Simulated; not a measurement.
# Strength of the Si–C bond: C2H10OSi2 → SiH2(CH2)(OH) + SiH2(CH3)

Species: C2H10OSi2 `C[SiH2]C[SiH2]O`, singlet; SiH2(CH2)(OH), doublet; SiH2(CH3), doublet. 

Shapes, held fixed at every level: PBE0-D4/def2-TZVP. Flexible molecules stand in one conformer, not always the lowest. Programs: an electronic-structure code. Electronic energies: no zero-point or thermal term.

Q: Estimate ΔE of this reaction.

A: The highest level, CCSD(T)/CBS estimate, gives ΔE = +391.0 kJ/mol; the levels span +266.1 to +394.5. The column of differences is taken from that level and isn't an error. Hartree–Fock misses the correlation of the pair that is broken and comes out low. No measured value is set beside it here. Open shells run unrestricted unless RO is named. The CBS estimate extrapolates MP2 from def2-TZVPP and def2-QZVPP and adds CCSD(T) − MP2 in the triple-zeta set, cores frozen.

```json
{"level": "HF/def2-TZVPP", "kind": "Hartree–Fock", "ΔE (kJ/mol)": "+266.1", "less CCSD(T)/CBS estimate": "-124.9"}
{"level": "r2SCAN-D4/def2-TZVPP", "kind": "meta-GGA", "ΔE (kJ/mol)": "+358.1", "less CCSD(T)/CBS estimate": "-32.9"}
{"level": "B3LYP-D4/def2-TZVPP", "kind": "global hybrid", "ΔE (kJ/mol)": "+367.8", "less CCSD(T)/CBS estimate": "-23.2"}
{"level": "PBE0-D4/def2-TZVPP", "kind": "global hybrid", "ΔE (kJ/mol)": "+375.0", "less CCSD(T)/CBS estimate": "-16.0"}
{"level": "wB97M-V/def2-TZVPP", "kind": "range-separated hybrid", "ΔE (kJ/mol)": "+394.5", "less CCSD(T)/CBS estimate": "+3.5"}
{"level": "B2PLYP/def2-TZVPP", "kind": "double hybrid", "ΔE (kJ/mol)": "+367.7", "less CCSD(T)/CBS estimate": "-23.3"}
{"level": "CCSD(T)/def2-TZVPP", "kind": "coupled cluster or CI", "ΔE (kJ/mol)": "+380.6", "less CCSD(T)/CBS estimate": "-10.4"}
{"level": "CCSD(T)/CBS estimate", "kind": "coupled cluster or CI", "ΔE (kJ/mol)": "+391.0", "less CCSD(T)/CBS estimate": "0.0"}
```

Time and hardware: 20 of the runs behind this (inputs of 7 to 15 atoms) took 1.7 to 69 s of wall time each (median 4.4 s), on 2 threads of AMD EPYC 7R13 (where recorded), plus one NVIDIA H100 GPU for 6 of the runs. Of these: PBE0-D4/def2-TZVPP single point (3 runs, 7 to 15 atoms), 1.7 to 3.4 s each on 2 threads, plus one NVIDIA H100 GPU for one of the runs; PBE0-D4/def2-TZVP vibrational analysis (2 runs, 7 to 8 atoms), 63 to 69 s each on 2 threads. This isn't a like-for-like benchmark. Some hosts and some GPUs were shared, and the program was a development build.
